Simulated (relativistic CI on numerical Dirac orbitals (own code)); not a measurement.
**Level scheme of No93+**

Method of calculation: Dirac-Coulomb-Breit CI, separate exchange-only KLI orbitals for each configuration, model QED, unscaled Slater integrals (own radial code, finite nucleus).

Configurations in the expansion (outside the closed core 1s2): 2s2 2p5, 2s 2p6, 2s2 2p4 3s, 2s2 2p4 3p, 2s2 2p4 3d, 2p6 3s, 2p6 3p, 2s 2p5 3s, 2p6 3d, 2s 2p5 3p, 2s2 2p4 4s, 2s 2p5 3d, 2s2 2p4 4p, 2s2 2p4 4d, 2s2 2p4 4f, 2s2 2p3 3s2, 2s2 2p3 3s 3p, 2s2 2p4 5s, 2s2 2p3 3s 3d, 2s2 2p4 5p, 2s2 2p3 3p2, 2s2 2p4 5d, 2s2 2p4 5f, 2s2 2p4 5g, 2s2 2p3 3p 3d, 2s 2p5 4s, 2s 2p4 3s2, 2s2 2p3 3d2, 2s 2p5 4p, 2s 2p5 4d, 2s 2p5 4f, 2s 2p4 3s 3p, 2s 2p4 3s 3d, 2s 2p4 3p2, 2s 2p4 3p 3d, 2s 2p5 5s. Levels of other configurations are missing.

```
No.  Configuration  Term    J  E (10³ cm⁻¹)   %  Next component (%)  Landé g  Lifetime (s)
 41      2s 2p5 3p    4P  3/2        188603  41               26 4S    1.544      1.48e-15
 42     2s2 2p4 4p   2D°  5/2        189087  37              26 4D°    1.141      2.10e-15
 43     2s2 2p4 4p   4P°  3/2        189099  30              26 2P°    1.391      2.32e-15
 44     2s2 2p4 4s    2S  1/2        189163  65               22 4P    1.964      1.06e-15
 45      2s 2p5 3p    2D  3/2        189699  59               19 4D    0.948      5.13e-16
 46      2s 2p5 3p    2P  1/2        189700  42               29 2S    1.296      3.78e-16
 47     2s2 2p4 4p   2P°  1/2        189921  74              19 4D°    0.643      2.16e-15
 48     2s2 2p4 4p   4D°  7/2        195359  67              33 2F°    1.287      6.21e-15
 49     2s2 2p4 4p   2D°  5/2        195365  52              39 4P°    1.284      6.36e-15
 50     2s2 2p4 4p   2P°  1/2        195374  51              37 2S°    1.212      6.58e-15
 51     2s2 2p4 4p   2P°  3/2        195605  52              25 2D°    1.275      6.06e-15
 52     2s2 2p4 4d    2F  7/2        196021  39               29 2G    1.060      2.13e-15
 53     2s2 2p4 4d    4D  5/2        196034  30               29 2F    1.096      1.51e-15
 54     2s2 2p4 4d    4D  3/2        196040  29               28 2D    1.165      2.04e-15
 55     2s2 2p4 4d    4P  1/2        196053  54               23 2P    1.713      1.03e-15
 56     2s2 2p4 4p   2P°  3/2        196243  69              10 4D°    1.317      6.26e-15
 57     2s2 2p4 4d    2D  3/2        196862  72               16 4F    0.788      1.87e-15
 58     2s2 2p4 4d    4F  9/2        197370  67               33 2G    1.220      1.84e-15
 59     2s2 2p4 4d    2F  7/2        197373  50               40 4D    1.217      1.84e-15
 60     2s2 2p4 4d    2P  1/2        197435  65               21 2S    1.112      7.38e-16
 61     2s2 2p4 4d    2D  5/2        197534  54               18 4P    1.202      3.69e-16
 62     2s2 2p4 4d    2P  3/2        197537  48               32 2D    1.194      3.59e-16
 63     2s2 2p4 4f   2G°  9/2        197708  40              31 2H°    1.030      8.62e-16
 64     2s2 2p4 4f   2G°  7/2        197717  35              25 4F°    1.019      8.66e-16
 65     2s2 2p4 4f   2F°  5/2        197725  36              33 4F°    0.987      8.78e-16
 66     2s2 2p4 4f   4D°  3/2        197733  43              33 2D°    0.895      8.77e-16
 67     2s2 2p4 4f   4D°  1/2        197736  67              33 2P°    0.277      8.68e-16
 68     2s2 2p4 3p   4D°  5/2        198164  53              32 4P°    1.376      1.50e-14
 69     2s2 2p4 3p   2P°  1/2        198207  38              28 4P°    1.519      1.80e-14
 70     2s2 2p4 3p   2D°  3/2        198219  52              20 4P°    1.101      9.22e-15
```

Energies count from the lowest computed level; ° marks odd parity; lifetimes are radiative, by E1, M1, E2, M2 decay to levels of this space only.

The mean weight of the leading LS term, summed over parents, in these 30 levels is 50 %, and that of the leading jj configuration (from the same eigenvectors) 99 %, so jj coupling describes them better and the LS labels are nominal.

At this charge energies of transitions that change n are usually good to better than 1 %, and those within a shell (Δn = 0) to a few per cent.

LS names give the leading component of a level, which can be under half, so a name can repeat, a term be missing and a line seem to break the LS rules.

The run behind this took 3.9 s (wall time) on one thread (processor not recorded).
